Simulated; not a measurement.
Someone proposes this structure and relaxes it. OW2, start arrangement: planar ring, atoms in the order W-O-W.

```xyz
3

W      1.4627     0.0000     0.0000
O     -0.7314     1.2668     0.0000
W     -0.7314    -1.2668     0.0000
```
Charge 0, spin multiplicity 1.

The numbers are results of PBE/def2-TZVP with def2 ECPs, restricted as run, not measurements.

After 10 energy evaluations the energy has fallen by 110.8 kcal/mol and the network of the start is kept, and the end is planar, 3 bonds (1 O with 2 neighbours, 2 W with 2 neighbours). The end point (C2v): minimum.

Final geometry:
Bonds (Å): W1–O2 1.902, W1–W3 2.198, O2–W3 1.902; angles (°): O2–W1–W3 54.7, W1–O2–W3 70.6, W1–W3–O2 54.7.

Spin–orbit coupling is left out, which matters for heavy atoms. The multiplicity was held at 1; other spin states were not compared, and one may lie lower. Bonds are judged by distance (1.2 times the sum of covalent radii, 1.32 for bridging hydrogen, 1.5 where pieces are held stiffly; atoms across a flat four-ring of two O, N, S or halogen bridges, and doubly bridged s-block atoms, are not joined).
